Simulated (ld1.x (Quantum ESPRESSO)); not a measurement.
**Pseudopotential generation for uranium (U): PAW, LDA (PZ), scalar-relativistic.**

uranium, PAW, made with ld1.x (Quantum ESPRESSO) 7.5 (LDA (PZ), scalar-relativistic). Core [Xe] 4f14 5d10, reference 5f3 6s2 6p6 6d1 7s2 7p0. Waves: 6s (bound): rcut 2.15, rcutus 2.45 bohr; 7s (bound): rcut 2.15, rcutus 2.45 bohr; 6p (bound): rcut 2.35, rcutus 3.05 bohr; 7p (bound, empty): rcut 2.35, rcutus 3.05 bohr; 6d (bound): rcut 3.20, rcutus 4.30 bohr; 6d channel at 2.75 Ry: rcut 3.20, rcutus 4.30 bohr; 5f (bound): rcut 1.10, rcutus 1.20 bohr; 5f channel at 4.7 Ry: rcut 1.10, rcutus 1.20 bohr. Local part: all-electron potential smoothed inside 3.35 bohr (lloc = -2). Core correction: a·sin(br)/r model core, default radius (ld1.x builds one for every PAW set, though the input has nlcc=.false.). Augmentation charge: BESSEL, radius 1.25 bohr.

All-electron outer shells of the reference configuration (LDA (PZ), scalar-relativistic, ld1.x):

```csv
shell,level (eV),outermost node (bohr),outermost maximum (bohr)
5p,-207.17,0.41,0.71
5d,-99.00,0.43,0.80
6s,-48.09,0.78,1.35
6p,-23.37,0.89,1.61
7s,-4.40,1.75,3.46
5f,-3.48,0.44,1.07
6d,-2.47,1.07,2.41
7p,-1.22,2.22,4.97
```

Calculated quality:

* Cutoffs needed: 90 Ry and 160 Ry (the cutoffs (Ry, on a coarse ladder) from which the occupation-weighted sum of valence levels, in a spherical-Bessel basis at the reference potential, stays within 10 and 1 mRy of its value at 400 Ry)
* Ghost test: no extra level below or beside the all-electron valence levels (s, p, d, f tested) (spherical-Bessel basis up to 400 Ry, 20 bohr box)
* Configuration tests: test run stopped at test 3 of 9 (negative rho)
* Lowest eigenvalue of the overlap operator: 0.08 (p channel)

Generation and tests took about 2.6 s on one core of a shared server CPU.
